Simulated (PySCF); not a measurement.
## Telling isomers of C$_{3}$H$_{7}$FO$_{2}$Si$_{2}$ apart by NMR

[PySCF 2.14: geometry from GFN2-xTB; σ from GIAO-PBE0/pcSseg-1; no solvent model; single conformer; relativity neglected; averaged over atoms made equivalent by symmetry, fast rotation or ring inversion]

Referencing at the same level of theory: ¹H and ¹³C against TMS. Splittings of carbon signals by F and P are missing where no couplings were computed. Where no couplings were computed, multiplicities follow the n + 1 count of equivalent neighbours, and m marks all less simple cases (inequivalent or close neighbours, rings, F or P nearby). Shifts are as computed. Against solution values, carbons near 30 ppm lie about +3 ppm off and those near 130 ppm about +5 ppm. Of 1309 compounds with measured shifts, 239 miss one by over three times the rms of a fit or turn the order of signals round; such compounds aren't used in these exercises. OH and NH positions are gas-phase values without hydrogen bonding to other molecules.

(1) Tabulate the signals of `FC1=C[C@@H](O[SiH3])O[SiH2]1`, `CO[Si@@H]1C=C(F)[SiH2]O1`, `C=C[Si@](O)(C=O)[SiH2]F` and their relative energies.

(2) What is the quickest way to tell FC1=C[C@@H](O[SiH3])O[SiH2]1 from C=C[Si@](O)(C=O)[SiH2]F?

(3) What is the quickest way to tell FC1=C[C@@H](O[SiH3])O[SiH2]1 from CO[Si@@H]1C=C(F)[SiH2]O1?

(4) What is the quickest way to tell CO[Si@@H]1C=C(F)[SiH2]O1 from C=C[Si@](O)(C=O)[SiH2]F?

Answers

(1) 
```tsv
SMILES	carbon types	δC	δH	E rel. (kcal/mol)
FC1=C[C@@H](O[SiH3])O[SiH2]1	1×C 2×CH	178.6, 133.0, 101.1	6.50 (m, 1H), 6.32 (m, 1H), 5.43 (m, 1H), 5.24 (m, 1H), 4.81 (s, 3H)	46.2
CO[Si@@H]1C=C(F)[SiH2]O1	1×C 1×CH 1×CH3	192.2, 125.1, 52.8	6.13 (m, 1H), 5.23 (m, 1H), 5.21 (m, 1H), 5.12 (m, 1H), 4.06 (s, 3H)	0.0
C=C[Si@](O)(C=O)[SiH2]F	2×CH 1×CH2	248.7, 145.1, 139.1	12.26 (m, 1H), 6.70 (m, 1H), 6.52 (m, 1H), 6.31 (m, 1H), 5.65 (m, 1H), 5.60 (m, 1H), 2.15 (br s, 1H)	25.5
```

Energies are electronic energies at PBE0/pcSseg-1 on these geometries, without zero-point or thermal terms, each for the one conformer computed, which needn't be the lowest.

(2) Both give the same number of carbon signals, but DEPT or the intensities differ. The first has a fully substituted alkene carbon (C) at 178.6 ppm, the second a carbonyl carbon (CH) at 248.7 ppm. In the proton spectra the most deshielded non-exchanging signals are 6.50 (m, 1H) and 12.26 (m, 1H).

(3) Both give the same number of carbon signals, but DEPT or the intensities differ. The first has an sp3 carbon bearing two oxygens (CH) at 101.1 ppm, the second a methyl carbon bonded to O (CH3) at 52.8 ppm. Their most deshielded carbons lie at 178.6 and 192.2 ppm.

(4) Both give the same number of carbon signals, but DEPT or the intensities differ. The first has a fully substituted alkene carbon (C) at 192.2 ppm, the second a carbonyl carbon (CH) at 248.7 ppm. In the proton spectra the most deshielded non-exchanging signals are 6.13 (m, 1H) and 12.26 (m, 1H).

Cost: 3 timed runs behind this (PBE0/pcSseg-1 NMR shielding; inputs of 15 atoms) took 31 to 47 s of wall time each, on one thread of Arm Neoverse N1 or Arm Neoverse V1. The hosts were shared with other jobs.
